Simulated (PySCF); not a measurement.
How methods differ on the ionisation energy of Fr⁴⁴⁺

Fr⁴⁴⁺ [Kr] 4d7 [4d3/2^4 4d5/2^3, M_J = 9/2] → Fr⁴⁵⁺ [Kr] 4d6 [4d3/2^4 4d5/2^2, M_J = 4], as a difference of total energies. Computed with PySCF 2.14 in an even-tempered Gaussian basis (16 s from 5.8 bohr⁻², ratio 2.8; 14 p from 7.5 bohr⁻², ratio 2.8; 9 d from 7.5 bohr⁻², ratio 2.8; 3 f from 31 bohr⁻², ratio 3), with the two-component X2C-1e Hamiltonian. Correlated levels: [Ar] 3d10 frozen; the 90 highest virtual spinors dropped. "Screened" scales the spin-orbit matrix elements by Boettger's factors to mimic the two-electron term; Breit and QED terms are absent.

```tsv
method	ionisation energy (eV)
GHF (spin-free)	2329.5
GMP2 (spin-free)	2329.9
GHF (screened spin-orbit)	2317.0
GMP2 (screened spin-orbit)	2316.9
```

Breit and QED terms and the two-electron picture change are absent.

The spin-free rows relax to the high-spin LS determinant and lack the spin-orbit shift.

The labels give the starting determinants; with spin-orbit coupling the two ends relaxed to ⟨J²⟩ = 24.75, ⟨L²⟩ = 16.28, ⟨S²⟩ = 2.61 and ⟨J²⟩ = 20.00, ⟨L²⟩ = 13.29, ⟨S²⟩ = 2.92.

For comparison: 2317 ± 4 eV (theoretical estimate listed by NIST; NIST Atomic Spectra Database, ionization energies).
